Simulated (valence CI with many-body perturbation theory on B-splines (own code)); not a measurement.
Rn37+: E2, M1 decay

Method: relativistic CI+MBPT: three valence electrons over a frozen Dirac-Fock core [Kr] 4d10, radial functions for each j: 8 s, 8 p, 9 d, 9 f, 6 g, 3 h, 2 i, with the one-electron correlation potential Σ1, the two-electron term Σ2, the three-electron term Σ3, Breit, model QED; selected CI, second order for the rest, scaled by the run's own slope (own B-spline code, finite nucleus).

The last digits are not significant, and no measured levels were compared; by estimate large intervals hold to a few tenths of a per cent, small ones and those within an open d or f shell to about a per cent. Core correlation moves these levels by up to 7500 cm⁻¹, and in measured spectra 5 to 20 % of such shifts remained as error; rates that hang on mixing are uncertain with them. The list stops below the first excitations out of the core. Only levels of the ground parity were solved; by the run's estimate the other parity begins above the list, which can be wrong where configurations are misplaced.

Lines 51 to 100 of 120 in falling wavelength, among levels below 1741300 cm⁻¹, chosen from the decays that carry over 1 % of a level's rate. Wavelengths and rates use the calculated energies. Electric multipoles are in the length gauge, E1 and E2 with the static RPA response of the core. S is in atomic units (e²a₀⁴ for E2 and M2, e²a₀⁶ for E3), for M1 in squared Bohr magnetons. Weak lines are less certain than strong ones. Lines between different terms over intervals too small for the method are left out, as are lines whose strength nearly cancels. Where a level lies close to another of its J and parity, the split of strength between their lines is uncertain.

Levels are named by their leading jj configuration (3d3/2^4 stands for four electrons in 3d with j = 3/2), which in mixed levels can hold well under half, so a name can repeat and another be missing. Letters in brackets count levels of one name in rising energy.

| λ vac (Å) | Upper | Lower | Type | A (s⁻¹) | S (a.u.) |
| --- | --- | --- | --- | --- | --- |
| 1324 | (4f7/2^3) J=9/2 | (4f5/2 4f7/2^2) J=7/2 [a] | M1 | 5.64e+03 | 4.85e+00 |
| 1321 | (4f5/2 4f7/2^2) J=5/2 [a] | (4f5/2^2 4f7/2) J=7/2 [b] | M1 | 9.17e+02 | 4.70e-01 |
| 1285 | (4f5/2 4f7/2^2) J=13/2 [b] | (4f5/2^2 4f7/2) J=11/2 [b] | M1 | 1.60e+03 | 1.76e+00 |
| 1267 | (4f5/2^3) J=5/2 | (4f5/2^3) J=9/2 | E2 | 1.15e+00 | 2.02e-02 |
| 1255 | (4f7/2^3) J=9/2 | (4f5/2 4f7/2^2) J=9/2 [a] | M1 | 3.16e+03 | 2.32e+00 |
| 1236 | (4f5/2 4f7/2^2) J=3/2 [b] | (4f5/2^2 4f7/2) J=5/2 [b] | M1 | 1.70e+03 | 4.75e-01 |
| 1233 | (4f5/2 4f7/2^2) J=15/2 | (4f5/2^2 4f7/2) J=13/2 | M1 | 4.58e+03 | 5.09e+00 |
| 1208 | (4f5/2 4f7/2^2) J=3/2 [b] | (4f5/2^2 4f7/2) J=3/2 [b] | M1 | 4.25e+03 | 1.11e+00 |
| 1199 | (4f5/2 4f7/2^2) J=9/2 [b] | (4f5/2^2 4f7/2) J=7/2 [b] | M1 | 6.56e+03 | 4.20e+00 |
| 1199 | (4f5/2 4f7/2^2) J=3/2 [a] | (4f5/2^2 4f7/2) J=3/2 [a] | M1 | 9.52e+03 | 2.44e+00 |
| 1194 | (4f5/2 4f7/2^2) J=3/2 [b] | (4f5/2^2 4f7/2) J=1/2 | M1 | 6.74e+03 | 1.70e+00 |
| 1179 | (4f5/2 4f7/2^2) J=3/2 [a] | (4f5/2^2 4f7/2) J=5/2 [a] | M1 | 1.52e+03 | 3.68e-01 |
| 1158 | (4f5/2 4f7/2^2) J=11/2 [a] | (4f5/2^2 4f7/2) J=13/2 | M1 | 9.14e+02 | 6.32e-01 |
| 1158 | (4f5/2^2 4f7/2) J=11/2 [b] | (4f5/2^2 4f7/2) J=11/2 [a] | M1 | 4.81e+02 | 3.32e-01 |
| 1156 | (4f5/2 4f7/2^2) J=9/2 [a] | (4f5/2^2 4f7/2) J=9/2 [a] | M1 | 7.52e+03 | 4.30e+00 |
| 1127 | (4f5/2 4f7/2^2) J=7/2 [b] | (4f5/2^2 4f7/2) J=7/2 [b] | M1 | 5.51e+02 | 2.34e-01 |
| 1103 | (4f5/2 4f7/2^2) J=7/2 [a] | (4f5/2^2 4f7/2) J=9/2 [a] | M1 | 1.54e+02 | 6.13e-02 |
| 1074 | (4f5/2 4f7/2^2) J=5/2 [b] | (4f5/2^2 4f7/2) J=5/2 [b] | M1 | 7.80e+03 | 2.15e+00 |
| 1071 | (4f5/2^2 4f7/2) J=9/2 [b] | (4f5/2^2 4f7/2) J=11/2 [a] | M1 | 2.54e+02 | 1.16e-01 |
| 1066 | (4f5/2^2 4f7/2) J=9/2 [a] | (4f5/2^3) J=9/2 | M1 | 6.64e+03 | 2.99e+00 |
| 1066 | (4f5/2 4f7/2^2) J=13/2 [a] | (4f5/2^2 4f7/2) J=11/2 [a] | M1 | 1.36e+04 | 8.56e+00 |
| 1053 | (4f5/2 4f7/2^2) J=5/2 [b] | (4f5/2^2 4f7/2) J=3/2 [b] | M1 | 3.90e+03 | 1.01e+00 |
| 1053 | (4f5/2 4f7/2^2) J=5/2 [a] | (4f5/2^2 4f7/2) J=7/2 [a] | M1 | 3.14e+03 | 8.15e-01 |
| 1049 | (4f5/2 4f7/2^2) J=11/2 [a] | (4f5/2^2 4f7/2) J=9/2 [a] | M1 | 4.48e+03 | 2.30e+00 |
| 1039 | (4f5/2 4f7/2^2) J=5/2 [a] | (4f5/2^2 4f7/2) J=3/2 [a] | M1 | 2.62e+03 | 6.53e-01 |
| 1027 | (4f7/2^3) J=15/2 | (4f5/2 4f7/2^2) J=13/2 [a] | M1 | 1.16e+04 | 7.42e+00 |
| 1023 | (4f5/2 4f7/2^2) J=5/2 [a] | (4f5/2^2 4f7/2) J=5/2 [a] | M1 | 1.08e+03 | 2.57e-01 |
| 1003 | (4f5/2^2 4f7/2) J=7/2 [c] | (4f5/2 4f7/2^2) J=7/2 [a] | M1 | 4.93e+02 | 1.48e-01 |
| 990.3 | (4f5/2 4f7/2^2) J=13/2 [b] | (4f5/2^2 4f7/2) J=15/2 | M1 | 9.57e+02 | 4.82e-01 |
| 985.7 | (4f5/2^2 4f7/2) J=1/2 | (4f5/2^3) J=3/2 | M1 | 4.90e+03 | 3.48e-01 |
| 981.2 | (4f7/2^3) J=9/2 | (4f5/2^2 4f7/2) J=9/2 [b] | M1 | 2.37e+03 | 8.31e-01 |
| 976.7 | (4f5/2^2 4f7/2) J=3/2 [b] | (4f5/2^3) J=3/2 | M1 | 2.65e+02 | 3.66e-02 |
| 974.1 | (4f5/2 4f7/2^2) J=9/2 [b] | (4f5/2^2 4f7/2) J=7/2 [a] | M1 | 1.95e+02 | 6.68e-02 |
| 959.1 | (4f5/2^2 4f7/2) J=5/2 [b] | (4f5/2^3) J=3/2 | M1 | 2.98e+03 | 5.84e-01 |
| 934.5 | (4f5/2 4f7/2^2) J=17/2 | (4f5/2^2 4f7/2) J=15/2 | M1 | 3.63e+03 | 1.98e+00 |
| 925.9 | (4f5/2 4f7/2^2) J=7/2 [b] | (4f5/2^2 4f7/2) J=7/2 [a] | M1 | 1.06e+02 | 2.50e-02 |
| 918.4 | (4f7/2^3) J=9/2 | (4f5/2^2 4f7/2) J=11/2 [b] | M1 | 1.74e+03 | 4.98e-01 |
| 909.1 | (4f5/2 4f7/2^2) J=1/2 | (4f5/2^2 4f7/2) J=3/2 [a] | M1 | 8.80e+02 | 4.90e-02 |
| 902.8 | (4f5/2 4f7/2^2) J=7/2 [b] | (4f5/2^2 4f7/2) J=5/2 [a] | M1 | 6.16e+01 | 1.34e-02 |
| 883.6 | (4f5/2^2 4f7/2) J=7/2 [a] | (4f5/2^3) J=9/2 | M1 | 1.36e+03 | 2.79e-01 |
| 871.7 | (4f5/2 4f7/2^2) J=5/2 [b] | (4f5/2^2 4f7/2) J=7/2 [b] | M1 | 4.44e+03 | 6.55e-01 |
| 865.0 | (4f5/2 4f7/2^2) J=9/2 [a] | (4f5/2^2 4f7/2) J=11/2 [a] | M1 | 1.80e+03 | 4.31e-01 |
| 859.2 | (4f5/2 4f7/2^2) J=11/2 [b] | (4f5/2^2 4f7/2) J=13/2 | M1 | 6.30e+02 | 1.78e-01 |
| 803.9 | (4f5/2 4f7/2^2) J=11/2 [a] | (4f5/2^2 4f7/2) J=11/2 [a] | M1 | 1.68e+03 | 3.89e-01 |
| 802.5 | (4f5/2 4f7/2^2) J=3/2 [b] | (4f5/2^2 4f7/2) J=5/2 [a] | M1 | 2.90e+03 | 2.22e-01 |
| 797.6 | (4f5/2 4f7/2^2) J=11/2 [b] | (4f5/2^2 4f7/2) J=9/2 [a] | M1 | 5.51e+02 | 1.24e-01 |
| 793.2 | (4f5/2^2 4f7/2) J=7/2 [c] | (4f5/2^2 4f7/2) J=9/2 [b] | M1 | 3.80e+02 | 5.62e-02 |
| 792.7 | (4f5/2 4f7/2^2) J=13/2 [b] | (4f5/2^2 4f7/2) J=13/2 | M1 | 1.61e+03 | 4.17e-01 |
| 784.2 | (4f7/2^3) J=9/2 | (4f5/2^2 4f7/2) J=7/2 [b] | M1 | 4.71e+02 | 8.42e-02 |
| 769.0 | (4f5/2^2 4f7/2) J=7/2 [c] | (4f5/2^2 4f7/2) J=5/2 [b] | M1 | 3.71e+03 | 5.00e-01 |

The run behind this took 80 s of wall time on one thread of Intel Xeon at 2.3 GHz. The host was shared with other jobs, which can slow a run.
